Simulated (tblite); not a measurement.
Species: C6H16BNSi.
Atom-mapped SMILES: `[H]/[N:9]=[CH:8]\[C:5]([SiH2:4][B:2]([CH3:1])[CH3:3])([CH3:6])[CH3:7]` (hydrogens: H10, H11, H12 on C1; H13, H14, H15 on C3; H16, H17 on Si4; H18, H19, H20 on C6; H21, H22, H23 on C7; H24 on C8; H25 on N9)

Computed with GFN2-xTB (tblite), gas phase: L-BFGS steps from a force-field or distance-geometry start until the largest atomic force falls under 0.01 eV/Å.

Step 0: E = -728.9729 eV
```
atom  x, y, z in Å  |  force x, y, z in eV/Å
C1      2.4962    1.3405    0.9009   -0.738  -1.178   0.831
B2      1.6902    0.1000    0.2755    1.625   0.174  -0.459
C3      2.5199   -1.2845    0.3029   -0.271   1.105  -0.555
Si4     0.3065    0.4885   -1.0230    0.833  -0.017   0.513
C5     -1.3015   -0.0796   -0.2072    0.721   0.513  -0.917
C6     -1.4333    0.6513    1.0914    0.176   1.277   0.704
C7     -2.4140    0.4065   -1.1034   -1.029   0.052  -0.188
C8     -1.2327   -1.5420   -0.0966   -2.147  -1.089   2.019
N9     -1.9349   -2.1987    0.7481    1.023  -0.811  -0.873
H10     3.3103    1.5987    0.2266   -0.167   0.180   0.188
H11     1.8278    2.1934    1.0763    0.643  -0.100   0.054
H12     2.9328    0.9569    1.8534   -0.089   0.850  -0.536
H13     2.4772   -1.6978    1.3293    0.397  -0.157  -0.948
H14     3.5588   -0.9940   -0.0234   -0.837  -0.651   0.770
H15     2.1296   -1.9464   -0.4870    0.268  -0.222   0.833
H16     0.1966    1.9357   -1.1904   -0.145   0.230  -0.398
H17     0.4843   -0.2615   -2.2491   -0.092  -0.022  -0.558
H18    -1.0559    1.6923    0.9212   -0.317  -0.627   0.339
H19    -0.8304    0.2349    1.9175   -0.553   0.020  -0.338
H20    -2.4986    0.7682    1.3173    0.271  -0.218   0.606
H21    -3.4362    0.2894   -0.6429    0.858  -0.118  -0.425
H22    -2.3667   -0.1862   -2.0335   -0.289   0.752   0.192
H23    -2.2537    1.4994   -1.2305   -0.344  -0.809  -0.447
H24    -0.5895   -2.1451   -0.7472   -0.319   0.283   0.193
H25    -2.5939   -1.7957    1.4194    0.522   0.581  -0.600
```

Question: Estimate the geometry and energy of step 1. (The exact step hangs on the optimiser's Hessian estimate; all steps are aligned on step 0, rigid shifts and turns removed.)

Answer: E = -729.2888 eV, largest force 3.001 eV/Å
```
atom  x, y, z in Å  |  force x, y, z in eV/Å
C1      2.4857    1.3236    0.9128   -0.237  -0.397   0.161
B2      1.7134    0.1025    0.2689    1.045   0.188  -0.534
C3      2.5160   -1.2688    0.2950   -0.273   0.485  -0.204
Si4     0.3185    0.4882   -1.0157    0.789  -0.031   0.167
C5     -1.2912   -0.0723   -0.2203    0.042   0.210  -0.047
C6     -1.4308    0.6695    1.1015   -0.014   0.347  -0.019
C7     -2.4287    0.4073   -1.1061   -0.151  -0.032  -0.098
C8     -1.2633   -1.5576   -0.0678    0.523   0.947  -1.048
N9     -1.9203   -2.2103    0.7356   -1.352  -1.977   1.808
H10     3.3079    1.6013    0.2292   -0.438   0.021   0.404
H11     1.8370    2.1920    1.0771    0.490  -0.122   0.089
H12     2.9316    0.9690    1.8457    0.112   0.575   0.001
H13     2.4829   -1.7001    1.3158    0.330  -0.057  -0.870
H14     3.5469   -1.0033   -0.0124   -0.375  -0.483   0.559
H15     2.1334   -1.9496   -0.4751    0.164  -0.219   0.623
H16     0.1945    1.9390   -1.1961   -0.109   0.133  -0.366
H17     0.4830   -0.2618   -2.2571   -0.092   0.081  -0.373
H18    -1.0604    1.6834    0.9260   -0.103   0.012   0.296
H19    -0.8383    0.2352    1.9127   -0.359  -0.023  -0.123
H20    -2.4947    0.7651    1.3260    0.182  -0.158   0.569
H21    -3.4240    0.2877   -0.6489    0.312  -0.181  -0.160
H22    -2.3708   -0.1754   -2.0308   -0.312   0.562  -0.042
H23    -2.2586    1.4878   -1.2369   -0.349  -0.501  -0.462
H24    -0.5940   -2.1410   -0.7445   -0.541   0.435   0.424
H25    -2.5864   -1.7874    1.4108    0.716   0.190  -0.755
```

The energy changes by -0.3159 eV. The first-order estimate −F·Δx gives -0.5181 eV and the mean of the old and new forces, exact on a quadratic surface, -0.3096 eV. The step makes an angle of 0° with the force vector and moves no atom by more than 0.045 Å.

The cost below is that of the whole relaxation. Time: 4.1 s. Hardware: one thread of an Arm Neoverse N1, shared host with 64 logical CPUs at a one-minute load of 63.
